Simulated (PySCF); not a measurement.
CH$_{3}$Te, charge +1, singlet, at a GFN2-xTB geometry (a state made from the parent by changing its charge) (all electrons, no relativity); CAMB3LYP/3-21G (PySCF).

Input for PySCF:
```python
from pyscf import gto, scf, dft

mol = gto.M(
    atom='''
C    -1.78585187   -0.11350895    0.03121048
Te    0.32967253    0.01682145   -0.00433466
H    -2.16148071   -0.84754375   -0.69940252
H    -2.16932593   -0.24143550    1.05604311
H    -2.09705358    0.89531761   -0.31850103
''',
    basis='3-21g',
    charge=1,
    verbose=4,
)

mf = dft.RKS(mol)
mf.xc = 'camb3lyp'
mf.kernel()
```

It wrote (shortened):

```
PySCF version 2.14.0

[INPUT] verbose = 4
[INPUT] num. atoms = 5
[INPUT] num. electrons = 60
[INPUT] charge = 1
[INPUT] spin (= nelec alpha-beta = 2S) = 0
[INPUT] symmetry False subgroup None
[INPUT] Mole.unit = angstrom
[INPUT] Symbol           X                Y                Z      unit          X                Y                Z       unit  Magmom
[INPUT]  1 C     -1.785851870000  -0.113508950000   0.031210480000 AA   -3.374770933342  -0.214500828187   0.058979259416 Bohr   0.0
[INPUT]  2 Te     0.329672530000   0.016821450000  -0.004334660000 AA    0.622990792492   0.031787933518  -0.008191320243 Bohr   0.0
[INPUT]  3 H     -2.161480710000  -0.847543750000  -0.699402520000 AA   -4.084606565430  -1.601625566087  -1.321679213631 Bohr   0.0
[INPUT]  4 H     -2.169325930000  -0.241435500000   1.056043110000 AA   -4.099431882617  -0.456246971747   1.995632253634 Bohr   0.0
[INPUT]  5 H     -2.097053580000   0.895317610000  -0.318501030000 AA   -3.962856934739   1.691905077400  -0.601879717092 Bohr   0.0

nuclear repulsion = 118.147639956623
number of shells = 24
number of NR pGTOs = 105
number of NR cGTOs = 46
basis = 3-21g
ecp = {}

******** <class 'pyscf.dft.rks.RKS'> ********
method = RKS
initial guess = minao
damping factor = 0
level_shift factor = 0
DIIS = <class 'pyscf.scf.diis.CDIIS'>
diis_start_cycle = 1
diis_space = 8
diis_damp = 0
SCF conv_tol = 1e-09
SCF conv_tol_grad = None
SCF max_cycles = 50
direct_scf = True
direct_scf_tol = 1e-13
XC library pyscf.dft.libxc version 7.1.2
    S. Lehtola, C. Steigemann, M. J. T. Oliveira, and M. A. L. Marques,  SoftwareX 7, 1–5 (2018)
XC functionals = camb3lyp
    T. Yanai, D. P. Tew, and N. C. Handy,  Chem. Phys. Lett. 393, 51 (2004)
radial grids:
    Treutler-Ahlrichs [JCP 102, 346 (1995); DOI:10.1063/1.469408] (M4) radial grids

becke partition: Becke, JCP 88, 2547 (1988); DOI:10.1063/1.454033
pruning grids: <function nwchem_prune>
grids dens level: 3
symmetrized grids: False
atomic radii adjust function: <function treutler_atomic_radii_adjust>
small_rho_cutoff = 0
Set gradient conv threshold to 3.16228e-05
Initial guess from minao.
tot grids = 65504
init E= -6609.36776266299
  HOMO = -0.269382219804947  LUMO = -0.265612142743228  gap/eV = 0.10259
cycle= 1 E= -6624.87450040458  delta_E= -15.5  |g|= 0.161  |ddm|=  2.4
  HOMO = -0.540779615782476  LUMO = -0.415326142674946  gap/eV = 3.41376
cycle= 2 E= -6624.8844787889  delta_E= -0.00998  |g|= 0.0399  |ddm|= 0.478
  HOMO = -0.518042900647218  LUMO = -0.391181531246889  gap/eV = 3.45207
cycle= 3 E= -6624.88493050636  delta_E= -0.000452  |g|= 0.0188  |ddm|= 0.0803
  HOMO = -0.519347008762394  LUMO = -0.392336532269149  gap/eV = 3.45613
cycle= 4 E= -6624.88502168604  delta_E= -9.12e-05  |g|= 0.00722  |ddm|= 0.0217
  HOMO = -0.520391478289789  LUMO = -0.393292199619294  gap/eV = 3.45855
cycle= 5 E= -6624.88503992778  delta_E= -1.82e-05  |g|= 0.00102  |ddm|= 0.0111
  HOMO = -0.520287967561742  LUMO = -0.393166471106208  gap/eV = 3.45915
cycle= 6 E= -6624.88504182283  delta_E= -1.9e-06  |g|= 0.000241  |ddm|= 0.00394
  HOMO = -0.520336652427762  LUMO = -0.393209968796725  gap/eV = 3.45929
cycle= 7 E= -6624.88504191877  delta_E= -9.59e-08  |g|= 4.8e-05  |ddm|= 0.00117
  HOMO = -0.520331243229317  LUMO = -0.393205296654335  gap/eV = 3.45927
cycle= 8 E= -6624.88504192258  delta_E= -3.8e-09  |g|= 1.57e-05  |ddm|= 0.000203
  HOMO = -0.520331004280939  LUMO = -0.393204852692477  gap/eV = 3.45928
cycle= 9 E= -6624.88504192344  delta_E= -8.66e-10  |g|= 6.01e-06  |ddm|= 0.000116
  HOMO = -0.520331179376911  LUMO = -0.393205039685756  gap/eV = 3.45928
Extra cycle  E= -6624.88504192353  delta_E= -8.64e-11  |g|= 3.56e-06  |ddm|= 2.64e-05
converged SCF energy = -6624.88504192353
```
